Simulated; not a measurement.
Problem. Lr2+, 101 electrons, occupied as [Hg] 5f14 6p5.5 7s1 6d0.5 (fractional occupations, a model configuration). Method: Dirac Kohn-Sham, PBEsol, spin-unpolarised, spherical densities, finite nucleus; open shells fill j = l - 1/2 first; Fermi nuclear charge, rms radius 5.95 fm (estimated from 0.836 A^(1/3) + 0.57 fm); computed with a radial shooting solver on a logarithmic mesh with Libxc functionals. Some entries of the table are withheld. Estimate them.

| orbital | occ. | eigenvalue (hartree) | <r^2> (bohr^2) | <1/r> (bohr^-1) |
|---|---|---|---|---|
| 1s1/2 | 2 | -5630.815 | 0.0001872 | 152.5 |
| 2s1/2 | 2 | -1100.547 | 0.002701 | 39.71 |
| 2p1/2 | 2 | -1067.666 | 0.001800 | 39.86 |
| 2p3/2 | 4 | -816.7931 | 0.002953 | 26.01 |
| 3s1/2 | 2 | -287.8583 | 0.01761 | 14.21 |
| 3p1/2 | 2 | -272.2926 | 0.01557 | 14.16 |
| 3p3/2 | 4 | -212.8138 | 0.02157 | 10.47 |
| 3d3/2 | 4 | -188.3334 | 0.01595 | 10.38 |
| 3d5/2 | 6 | -177.1813 | 0.01750 | 9.734 |
| 4s1/2 | 2 | (1) | 0.07989 | 6.090 |
| 4p1/2 | 2 | -71.02186 | 0.07838 | 5.992 |
| 4p3/2 | 4 | -54.65972 | 0.1036 | 4.731 |
| 4d3/2 | 4 | -43.07452 | 0.1001 | 4.561 |
| 4d5/2 | 6 | -40.22316 | 0.1076 | 4.333 |
| 4f5/2 | 6 | -24.95233 | 0.09573 | 4.103 |
| 4f7/2 | 8 | -24.14633 | 0.09915 | 4.018 |
| 5s1/2 | 2 | -18.82355 | (2) | 2.782 |
| 5p1/2 | 2 | -15.71245 | 0.3399 | 2.673 |
| 5p3/2 | 4 | -11.35681 | 0.4501 | 2.183 |
| 5d3/2 | 4 | -6.81085 | (3) | (4) |
| 5d5/2 | 6 | -6.17364 | (5) | (6) |
| 6s1/2 | 2 | -3.23224 | 1.540 | 1.157 |
| 6p1/2 | 2 | -2.27824 | 1.887 | 1.035 |
| 6p3/2 | 3.5 | -1.58792 | 2.757 | 0.8247 |
| 5f5/2 | 6 | (7) | 1.137 | 1.372 |
| 5f7/2 | 8 | (8) | 1.220 | 1.329 |
| 7s1/2 | 1 | -0.68429 | 9.729 | 0.4276 |
| 6d3/2 | 0.5 | -0.61926 | 6.092 | 0.5521 |
| 6d5/2 | 0 | -0.57778 | 6.817 | 0.5187 |
| 7p1/2 | 0 | -0.49616 | 13.67 | 0.3586 |
| 7p3/2 | 0 | -0.41252 | 18.51 | 0.3065 |

Solution. 
(1) 4s1/2 eigenvalue (hartree): -78.38101
(2) 5s1/2 <r^2> (bohr^2): 0.3215
(3) 5d3/2 <r^2> (bohr^2): 0.5360
(4) 5d3/2 <1/r> (bohr^-1): 1.965
(5) 5d5/2 <r^2> (bohr^2): 0.5805
(6) 5d5/2 <1/r> (bohr^-1): 1.871
(7) 5f5/2 eigenvalue (hartree): -1.12986
(8) 5f7/2 eigenvalue (hartree): -1.03156

Timing: the run behind this took 0.19 s (wall time) on one thread (processor not recorded).
